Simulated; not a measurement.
Reactions of `[AlH2][SiH2][O][AlH][SiH3]`.

Gas-phase electronic energies from the program, PBE0-D4/def2-TZVP geometries. CCSD(T)/CBS is the MP2 limit (def2-TZVPP, def2-QZVPP) plus CCSD(T) − MP2 in def2-TZVPP, frozen cores. This one scheme is used for every species. Functionals use def2-TZVPP. B3LYP here is the variant with VWN-RPA as its local correlation; programs differ in this. Elements past krypton have def2 core potentials. For Ge, Sn outer-core shells are correlated without core-valence functions, which leaves a few kJ/mol of doubt a bond. Scalar relativity is left out up to krypton. Each species was taken in one conformer, which may not be the lowest. Close contacts that the SMILES don't draw, and that count in the energies: H···Al 1.82 Å in `[AlH2][SiH2][O][AlH][SiH3]`.

| reaction | B3LYP-D4 (eV) | PBE-D4 (eV) | CCSD/CBS(def2) (eV) |
| --- | --- | --- | --- |
| `[AlH2][SiH2][O][AlH][SiH3]` + `[SH][SnH3]` → `[AlH2][S][SnH3]` + `[SiH3][O][AlH][SiH3]` | -1.01 | -0.54 | -1.05 |
| `[AlH2][SiH2][O][AlH][SiH3]` + `[NH2][AlH][OH]` → `[OH][AlH][NH][SiH3]` + `[AlH2][O][SiH2][AlH2]` | -0.06 | 0.50 | -0.05 |
| `[AlH2][SiH2][O][AlH][SiH3]` + `C[SiH2]N` → `C[SiH2][NH][AlH2]` + `[SiH3][O][AlH][SiH3]` | -0.84 | -0.31 | -0.84 |
| `[AlH2][SiH2][O][AlH][SiH3]` + `O[SiH3]` → `[SiH3][O][AlH][SiH3]` + `O[SiH2][AlH2]` | 0.39 | 0.75 | 0.41 |
| `[AlH2][SiH2][O][AlH][SiH3]` + HCl → `[SiH3][AlH][Cl]` + `O[SiH2][AlH2]` | 0.38 | 0.64 | 0.36 |
| `[AlH2][SiH2][O][AlH][SiH3]` → `[AlH2][O][SiH2][AlH2]` + `[SiH2]` | 2.88 | 3.45 | 2.90 |
| `[AlH2][SiH2][O][AlH][SiH3]` + `[CH3][GeH3]` → `[AlH2][CH2][GeH3]` + `[SiH3][O][AlH][SiH3]` | 0.26 | 0.72 | 0.23 |
| `[AlH2][SiH2][O][AlH][SiH3]` + `O[Si](O)(O)O` → `O[Si](O)(O)[O][AlH2]` + `[SiH3][O][AlH][SiH3]` | -1.40 | -0.77 | -1.40 |
| `[AlH2][SiH2][O][AlH][SiH3]` + CH₃NH₂ → `CN[SiH2][AlH2]` + `[OH][AlH][SiH3]` | 1.09 | 1.33 | 1.12 |
| `[AlH2][SiH2][O][AlH][SiH3]` + `OC(F)[SiH3]` → `FC([SiH3])O[SiH3]` + `[AlH2][O][SiH2][AlH2]` | -0.38 | 0.24 | -0.36 |

(1) Give the CCSD(T)/CBS values in the same order. (An estimate is asked.)

Largest T1 diagnostic: 0.015, for `[AlH2][SiH2][O][AlH][SiH3]`.

Answers

(1) Computed: -0.95, 0.08, -0.73, 0.53, 0.47, 3.07, 0.34, -1.26, 1.21, -0.23 eV.

Wall-clock times of runs on species here (2 to 13 atoms): PBE-D4/def2-TZVPP single point (23 runs), 0.25 to 4.8 s each on 2 to 4 threads; CCSD(T)/def2-QZVPP single point (4 runs), 0.95 to 34 s each on 2 threads, plus one NVIDIA H100 GPU for 2 of the runs; PBE0-D4/def2-TZVP relaxation (23 runs), 0.65 s to 3.8 min each on 2 to 4 threads; PBE0-D4/def2-TZVP vibrational analysis (19 runs), 0.9 s to 6 min each on 2 to 4 threads. They ran on various AMD EPYC, Arm Neoverse and Intel Xeon processors (where recorded). Some hosts and some GPUs were shared with other jobs. The program was a development build.
